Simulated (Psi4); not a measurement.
potassium atom (K), doublet.

The Psi4 input:
```
memory 2 GB

molecule mol {
0 2
  K     0.000000    0.000000    0.000000
}

set basis 6-31g**
set reference uks

energy('b3lyp')
print_variables()
```

Task: What does this run give for the <S^2>, dipole moment, total energy, number of basis functions?

Result: 
```
Property                             Value
-------------------------  ---------------
<S^2>                                0.750
dipole moment                       0.00 D
total energy               -1199.780166 Ry
number of basis functions               23
```

These values belong to the state on which the SCF converged, which isn't shown to be the lowest.
